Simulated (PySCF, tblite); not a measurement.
Isomers of C7H12N2. All values are computed: GFN2-xTB (tblite) harmonic vibrations without scaling, gas phase. This tight-binding method is rough: wavenumbers can miss measured ones by several per cent, in bad cases by 10 to 20. One conformer each.

Electronic energies: PBE0-D3(BJ)/def2-SVP at its own geometries (PySCF, gas phase).

| SMILES | electronic energy, lowest = 0 (kJ/mol) |
| --- | --- |
| CC(C)(C)c1cn[nH]c1 | 0.0 |
| C#CCN/N=C(/C)CC | 293.9 |
| C=CN1CCCN1C=C | 201.1 |
| C=C[C@H]1C=NN(CC)C1 | 158.0 |

Question: How do GFN2-xTB zero-point energies change the relative energies?

Answer: 
| SMILES | ZPE (kJ/mol) | of it from modes above 1550 cm⁻¹ | electronic (kJ/mol) | with ZPE, lowest = 0 (kJ/mol) | lowest mode (cm⁻¹) | rings |
| --- | --- | --- | --- | --- | --- | --- |
| CC(C)(C)c1cn[nH]c1 | 474.1 | 231.4 | 0.0 | 0.0 | 30 | 1 |
| C=C[C@H]1C=NN(CC)C1 | 468.3 | 237.3 | 158.0 | 152.2 | 53 | 1 |
| C=CN1CCCN1C=C | 468.1 | 238.8 | 201.1 | 195.1 | 56 | 1 |
| C#CCN/N=C(/C)CC | 460.8 | 243.1 | 293.9 | 280.7 | 40 | 0 |

The zero-point energies span 13.3 kJ/mol, from `C#CCN/N=C(/C)CC` to `CC(C)(C)c1cn[nH]c1`. The order is unchanged.

Question: And how do the electronic energies of GFN2-xTB itself compare?

Answer: `CC(C)(C)c1cn[nH]c1` 0.0; `C=C[C@H]1C=NN(CC)C1` 128.4; `C=CN1CCCN1C=C` 155.2; `C#CCN/N=C(/C)CC` 264.7 kJ/mol, lowest = 0. Against the energies above, taken from the same isomer `CC(C)(C)c1cn[nH]c1`, the largest difference is 45.9 kJ/mol. The two levels were optimised apart and needn't hold the same conformer.

Question: What do entropy and thermal enthalpy add at 298.15 K and 1 bar (rigid rotor, harmonic oscillator, one conformer each)?

Answer: 
```json
{"SMILES": "CC(C)(C)c1cn[nH]c1", "point group": "Cs", "symmetry number": "1", "S (J/(mol K))": "394.8", "H − H(0) (kJ/mol)": "27.26", "ZPE + H − H(0) − TS (kJ/mol)": "383.6"}
{"SMILES": "C=C[C@H]1C=NN(CC)C1", "point group": "C1", "symmetry number": "1", "S (J/(mol K))": "407.2", "H − H(0) (kJ/mol)": "27.94", "ZPE + H − H(0) − TS (kJ/mol)": "374.9"}
{"SMILES": "C=CN1CCCN1C=C", "point group": "C1", "symmetry number": "1", "S (J/(mol K))": "395.3", "H − H(0) (kJ/mol)": "27.14", "ZPE + H − H(0) − TS (kJ/mol)": "377.4"}
{"SMILES": "C#CCN/N=C(/C)CC", "point group": "C1", "symmetry number": "1", "S (J/(mol K))": "438.0", "H − H(0) (kJ/mol)": "32.10", "ZPE + H − H(0) − TS (kJ/mol)": "362.3"}
```

Wall-clock times with 21 atoms in the input: PBE0-D3(BJ)/def2-SVP geometry optimisation in PySCF (4 runs), 1.8 to 3.1 min each. They ran on one thread of various Arm Neoverse and Intel Xeon processors. The hosts were shared, so the times are rough.
